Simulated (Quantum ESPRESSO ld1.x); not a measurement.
Cf51+, 47 electrons, occupied as [Kr] 4d10 4f1 (the NIST ground configuration).

Method: scalar-relativistic Kohn-Sham, revPBE, spin-unpolarised, spherical densities, point nucleus; computed with ld1.x of Quantum ESPRESSO 7.5.

Energy parts (hartree):
total: -31156.674
kinetic: 38214.912
electron-nucleus: -75588.696
Hartree: 6643.816
exchange-correlation: -426.706

Orbitals (lengths in bohr, moments of r in powers of bohr; <r^-3> diverges for s and p1/2; r(max) is where P^2 peaks):
orbital  occ.  eigenvalue (hartree)      <r>    r(max)  <r^-3>
1s          2              -5083.63  0.01236  0.007183       -
2s          2              -1048.25  0.05189   0.04360       -
2p          6              -865.726  0.04935   0.03807   62530
3s          2              -336.664   0.1333    0.1237       -
3p          6              -286.522   0.1388    0.1281   15840
3d         10              -248.204   0.1265    0.1050    1650
4s          2              -146.859   0.2734    0.2669       -
4p          6              -129.156   0.2914    0.2849    5081
4d         10              -114.060   0.2920    0.2819   518.0
4f          1              -100.521   0.2690    0.2321   129.1

The highest occupied level is 4f at -2735.3 eV. For comparison, the ionisation energy in NIST's Atomic Spectra Database is 2750 eV (theoretical). In exact Kohn-Sham theory the highest level is minus the ionisation energy, but local and semilocal functionals leave it too shallow, through self-interaction and a potential that decays too fast; potentials with the right tail come closer.

Beside tabulated values, note that spin-unpolarised runs miss the spin-polarisation part of the exchange energy of open shells, and scalar-relativistic runs lack spin-orbit coupling.

Timing: the calculation behind this took 0.84 s of wall time on one thread of Intel Xeon at 2.6 GHz. The host was shared, so the time is rough.
